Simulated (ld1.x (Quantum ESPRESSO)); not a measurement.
## Pseudopotential generation for copper (Cu): TM, PBEsol, scalar-relativistic.

```
Element                 : copper (Cu)
Generator               : ld1.x (Quantum ESPRESSO) 7.5
Type                    : norm-conserving Troullier–Martins (Kleinman–Bylander form)
Functional              : PBEsol
Relativity              : scalar-relativistic
Frozen core             : [Ar]
Valence charge          : 11
Reference configuration : 3d10 4s0 4p0 (charge +1)
Partial waves           : 4s (bound, empty): rc 1.65 bohr; 4p (bound, empty): rc 0.80 bohr; 3d (bound): rc 1.55 bohr; 4f channel at 0.4 Ry: rc 0.84 bohr
Local potential         : all-electron potential smoothed inside 0.95 bohr (lloc = -1)
Core correction         : a·sin(br)/r model core, default radius (core density twice the valence density)
```

All-electron outer shells of the reference configuration (PBEsol, scalar-relativistic, ld1.x):

```csv
shell,level (eV),outermost node (bohr),outermost maximum (bohr)
3p,-80.61,0.26,0.62
3d,-13.64,–,0.60
4s,-11.77,0.89,2.13
4p,-6.39,0.97,2.77
```

Problem. Estimate the cutoffs (Ry, on a coarse ladder) from which the occupation-weighted sum of valence levels, in a spherical-Bessel basis at the reference potential, stays within 10 and 1 mRy of its value at 400 Ry.

Solution. 120 Ry and 200 Ry.

Problem. Does the potential have ghost states?

Solution. Ghost states, extra bound levels that the all-electron valence spectrum of the same l lacks: s at -145.7 eV, p at -78.2 eV. A true bound ghost makes a file unfit for plane-wave use.

Its largest configuration-test error is -1492 meV (3d7 4s0 4p0), which is poor. 1 of 7 tests not solved or not reliable. Not counted: 3d10 4s0 4p1 (solver errors, printed error -2.2 eV).

Run time: the run behind this took 1.2 s (wall time) on one thread (processor not recorded).
